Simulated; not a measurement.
Fr, configuration [Rn] 6d1 (not the ground configuration). Method: Dirac Kohn-Sham, BLYP, spin-unpolarised, spherical densities, finite nucleus; open shells are shared between the two j in proportion to 2j + 1; Fermi nuclear charge, rms radius 5.6951 fm; computed with a radial shooting solver on a logarithmic mesh with Libxc functionals.

Normalised radial functions P(r) = r R(r) (large component), r in bohr:

| r | 5d5/2 | 6d5/2 |
|---|---|---|
| 0.001918 | 0.0001 | 0.0000 |
| 0.002706 | 0.0002 | 0.0000 |
| 0.003787 | 0.0005 | 0.0001 |
| 0.005342 | 0.0012 | 0.0001 |
| 0.007535 | 0.0031 | 0.0004 |
| 0.01063 | 0.0077 | 0.0009 |
| 0.01499 | 0.0188 | 0.0023 |
| 0.02098 | 0.0425 | 0.0051 |
| 0.02959 | 0.0915 | 0.0110 |
| 0.04174 | 0.1785 | 0.0214 |
| 0.05888 | 0.3011 | 0.0361 |
| 0.08306 | 0.4060 | 0.0486 |
| 0.1162 | 0.3667 | 0.0436 |
| 0.1639 | 0.0552 | 0.0059 |
| 0.2313 | -0.4187 | -0.0507 |
| 0.3262 | -0.5850 | -0.0683 |
| 0.4565 | -0.0974 | -0.0056 |
| 0.6439 | 0.7279 | 0.0912 |
| 0.9083 | 1.1246 | 0.1109 |
| 1.281 | 0.8559 | 0.0089 |
| 1.807 | 0.3804 | -0.1498 |
| 2.529 | 0.1003 | -0.2771 |
| 3.567 | 0.0131 | -0.3435 |
| 5.032 | 0.0007 | -0.3503 |
| 7.098 | 0.0000 | -0.3128 |
| 10.01 | 0.0000 | -0.2390 |
| 14.01 | 0.0000 | -0.1431 |
| 19.76 | 0.0000 | -0.0586 |
| 27.88 | 0.0000 | -0.0144 |

5d5/2: eigenvalue -55.557 eV, 2 radial nodes at r = 0.171, 0.476 bohr, <r> = 1.05 bohr, 90 % of the charge inside 1.55 bohr. 6d5/2: eigenvalue -0.486 eV, 3 radial nodes at r = 0.170, 0.466, 1.31 bohr, <r> = 7.31 bohr, 90 % of the charge inside 12.7 bohr.

Time and hardware: the run behind this needed 0.3 s on one thread (processor not recorded).
